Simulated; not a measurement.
Mg (SMILES [Mg]), singlet.

Input for the program:
Input:
```yaml
crystal:
  periodic: [false, false, false]
  atoms:
    - {symbol: Mg, position_ang: [0.00000000, 0.00000000, 0.00000000]}
basis:
  gaussian:
    orbitals: cc-pVDZ
hamiltonian:
  xc: cam_b3lyp
accuracy: high
```

Task: Give the total energy at the level CAM-B3LYP/cc-pVDZ.

Result: -200.0680 Eh

Task: Estimate the number of basis functions that CAM-B3LYP/cc-pVDZ returns for this input.

Result: 18
